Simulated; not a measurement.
## Two structures, one formula

Two relaxed structures of C$_{2}$H$_{4}$BO (charge +1), singlet (PBE0-D4/def2-TZVP; forces vanish, vibrations not checked).

A:

| atom | x (Å) | y (Å) | z (Å) |
| --- | --- | --- | --- |
| C1 | 0.2268 | 1.6361 | -0.6812 |
| C2 | 0.1003 | 0.9658 | 0.4779 |
| B3 | 0.0121 | -0.5015 | 0.4633 |
| O4 | 0.0325 | -1.7504 | 0.4442 |
| H5 | 0.2611 | 1.1406 | -1.6460 |
| H6 | 0.0701 | 1.4868 | 1.4318 |
| H7 | 0.3038 | 2.7187 | -0.6893 |
| H8 | -0.6119 | -2.4700 | 0.4271 |

B:

| atom | x (Å) | y (Å) | z (Å) |
| --- | --- | --- | --- |
| C1 | 0.2576 | 1.7152 | -1.2676 |
| C2 | 0.0810 | 0.9247 | -0.3713 |
| B3 | -0.1406 | 0.0071 | 0.7585 |
| O4 | -0.0977 | -1.4164 | 0.4263 |
| H5 | 0.4136 | 2.4209 | -2.0581 |
| H6 | -0.3505 | 0.1995 | 1.9041 |
| H7 | 0.0660 | -1.7344 | -0.4792 |
| H8 | -0.2295 | -2.1167 | 1.0874 |

Computed with an electronic-structure code (basis: def2-TZVPP); correlated methods freeze the cores. B3LYP uses VWN-RPA correlation.

Which structure is lower at CCSD(T), and by how much? (To be estimated.)

Computed: A, by 1.470 eV (electronic energy, against the other). By their contacts, A is C₂H₄BO ([CH2][CH][B][OH]), total charge +1 and B is C₂H₄BO ([CH][C][BH][OH2]), total charge +1.

All methods give the same order:

```json
{"method": "PBE-D4", "E(B) − E(A) (eV)": "1.647"}
{"method": "r2SCAN-D4", "E(B) − E(A) (eV)": "1.643"}
{"method": "PBE0-D4", "E(B) − E(A) (eV)": "1.683"}
{"method": "B3LYP-D4", "E(B) − E(A) (eV)": "1.628"}
{"method": "wB97M-V", "E(B) − E(A) (eV)": "1.614"}
{"method": "HF", "E(B) − E(A) (eV)": "1.678"}
{"method": "MP2", "E(B) − E(A) (eV)": "1.382"}
{"method": "CCSD", "E(B) − E(A) (eV)": "1.499"}
{"method": "CCSD(T)", "E(B) − E(A) (eV)": "1.470"}
```

T1 diagnostic: at most 0.016.

Labels in which every atom is bracketed show which atoms are joined, not bond orders.

For scale, one of the runs: CCSD(T)/def2-TZVPP, 180 basis functions, launched by `dft run in.yaml --threads 2 --pin off --events-out ev --progress --plain --max-ram 4352MiB`. The run took 15 s on 2 CPU threads of an Intel Xeon 6975P-C (shared host), with 1.9 GiB of host memory at its peak.
